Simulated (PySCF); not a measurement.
Predicted microwave data (PySCF, PBE0-D3(BJ)/def2-SVP geometry optimisation, gas phase) for one isomer of C8H8OS:

```
Rotational constants : A = 1530, B = 1031, C = 618.4 MHz
Dipole components    : |μa| = 3.31 D, |μb| = 3.13 D, |μc| = 0.00 D
Inertial defect      : -3.28 u·Å²
κ                    : -0.09
```

Question: Which candidate fits, each taken in the one conformer that was computed?
A. `[CH2:1]=[CH:2][S@@:3](=[O:4])[c:5]1[cH:6][cH:7][cH:8][cH:9][cH:10]1` with C1–C2–S3–O4 9°, C2–S3–C5–C6 -100°
B. `[O:1]=[S@@:2]1[CH2:3][CH2:4][c:5]2[cH:6][cH:7][cH:8][cH:9][c:10]21` with O1–S2–C3–C4 -73°, S2–C3–C4–C5 -37°, C3–C4–C5–C6 -159°, O1–S2–C10–C9 -89°
C. `[CH3:1][S:2][c:3]1[cH:4][cH:5][c:6]([CH:7]=[O:8])[cH:9][cH:10]1` with C1–S2–C3–C4 0°, C5–C6–C7–O8 0° (4-(methylthio)benzaldehyde)
D. `[CH3:1][S:2][c:3]1[cH:4][cH:5][cH:6][cH:7][c:8]1[CH:9]=[O:10]` with C1–S2–C3–C4 0°, C7–C8–C9–O10 0°
E. `[CH3:1][C:2](=[S:3])[c:4]1[cH:5][cH:6][c:7]([OH:8])[cH:9][cH:10]1` with C1–C2–C4–C5 0°, C6–C7–O8–H 180°

Answer: D. It is CSc1ccccc1C=O, an asymmetric top, point group Cs. The candidates at the same level (rigid rotor, commonest isotopes):

| SMILES | A (MHz) | B (MHz) | C (MHz) | μa (D) | μb (D) | μc (D) | Δ (u·Å²) | point group | rotor |
| --- | --- | --- | --- | --- | --- | --- | --- | --- | --- |
| O=[S@@]1CCc2ccccc21 | 2313 | 1002 | 775.8 | 2.52 | 2.27 | 2.38 | -71.35 | C1 | asymmetric top |
| CSc1ccccc1C=O | 1530 | 1031 | 618.4 | 3.31 | 3.13 | 0.00 | -3.28 | Cs | asymmetric top |
| CSc1ccc(C=O)cc1 | 3578 | 565.0 | 489.5 | 3.37 | 0.29 | 0.00 | -3.28 | Cs | near-prolate asymmetric top |
| CC(=S)c1ccc(O)cc1 | 2949 | 634.2 | 523.7 | 3.10 | 0.53 | 0.00 | -3.17 | Cs | near-prolate asymmetric top |
| C=C[S@@](=O)c1ccccc1 | 2467 | 754.2 | 708.1 | 2.02 | 2.65 | 1.42 | -161.27 | C1 | near-prolate asymmetric top |

`CC(=S)c1ccc(O)cc1` has A 93 % too high; `CSc1ccc(C=O)cc1` has A 134 % too high; `O=[S@@]1CCc2ccccc21` has A 51 % too high; `C=C[S@@](=O)c1ccccc1` has A 61 % too high. In the right answer the mirror of this Cs structure is the ab plane, so μc vanishes by symmetry. No structure here is proved a minimum.

Cost: 5 timed runs behind this (PBE0-D3(BJ)/def2-SVP geometry optimisation; inputs of 18 atoms) took 1.7 to 2.8 min of wall time each (median 2 min), on one thread of various AMD EPYC, Arm Neoverse and Intel Xeon processors (where recorded). Some hosts were shared with other jobs, which can slow a run.
